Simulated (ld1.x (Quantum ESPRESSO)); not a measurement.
Building the TM potential for Np (PBE, fully relativistic).

ld1.x (Quantum ESPRESSO) 7.5 input, shortened:

```
&input
   title='Np', zed=93., rel=2, dft='PBE', iswitch=3,
   config='[Rn] 5f5 6d0 7s2 7p0', rel_dist='average'
 /
 &inputp
   pseudotype=2, tm=.true., lloc=-1, rcloc=2.00,
   nlcc=.true., new_core_ps=.true., rcore=0.90
 /
4
6S  1  0   2.00   0.00  1.65  1.65  0.0
6P  2  1   6.00   0.00  2.35  2.35  0.0
5D  3  2  10.00   0.00  1.20  1.20  0.0
5F  4  3   5.00   0.00  1.20  1.20  0.0
 &test
   configts(1)='5d10 5f5 6s2 6p6 6d0 7s2 7p0'
 /
```

Open shells are filled in proportion to 2j + 1 (rel_dist='average').

Occupied shells without a wave of their own: 7s. They enter only through the test configuration that unscreens the potential, and ld1.x also counts them in the model core charge.

Calculated quality:

* Largest excitation error: -2433 meV (all-electron minus pseudo) for 5d10 5f3 6s2 6p6 6d2 7s1 7p0, out of 7 test configurations

An occupied level of the Bessel-basis test differs from the generator's by 0.21 Ry, so cutoffs and ghosts were not judged. ld1.x takes every shell without a wave as core, so the model core holds the 7s electrons as well and exchange and correlation see them twice. This cancels in the reference configuration, but the file is broken for other ones, and its errors say nothing about a proper core correction.

Generation and tests took about 6.2 s on one core of a shared server CPU.
